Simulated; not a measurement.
Values are calculated unless marked as measured or tabulated.
All-electron atom: Te21+ in [Ar] 3d10 4s2 4p1 (the NIST ground configuration). Code: a radial shooting solver on a logarithmic mesh with Libxc functionals. Model: scalar-relativistic Kohn-Sham, BLYP, spin-unpolarised, spherical densities, finite nucleus; Fermi nuclear charge, rms radius 4.7423 fm.

Unscreened Slater integrals over Kohn-Sham orbitals (eV).

\begin{tabular}{lr}
integral & value \\ \hline
F0(4p,4p) & 35.023 \\
F2(4p,4p) & 18.422 \\
F0(4p,4s) & 35.527 \\
G1(4p,4s) & 24.198 \\
F0(4p,3d) & 44.519 \\
F2(4p,3d) & 12.396 \\
G1(4p,3d) & 4.1003 \\
G3(4p,3d) & 4.0916 \\
F0(4p,3p) & 43.922 \\
F2(4p,3p) & 13.133 \\
G0(4p,3p) & 3.5322 \\
G2(4p,3p) & 4.2790 \\
F0(4s,4s) & 36.070 \\
F0(4s,3d) & 45.410 \\
G2(4s,3d) & 4.2178 \\
F0(4s,3p) & 44.804 \\
G1(4s,3p) & 4.3515 \\
F0(3d,3d) & 85.160 \\
F2(3d,3d) & 42.916 \\
F4(3d,3d) & 27.493 \\
F0(3d,3p) & 80.454 \\
F2(3d,3p) & 38.905 \\
G1(3d,3p) & 43.846 \\
G3(3d,3p) & 28.482 \\
F0(3p,3p) & 77.639 \\
F2(3p,3p) & 39.133 \\
\end{tabular}

Derived for the open shells (J is the average intra-shell exchange parameter used in DFT+U). 4p: J = F2/5 = 3.684 eV.

Run time: the calculation behind this needed 0.08 s of wall time on one thread (processor not recorded).
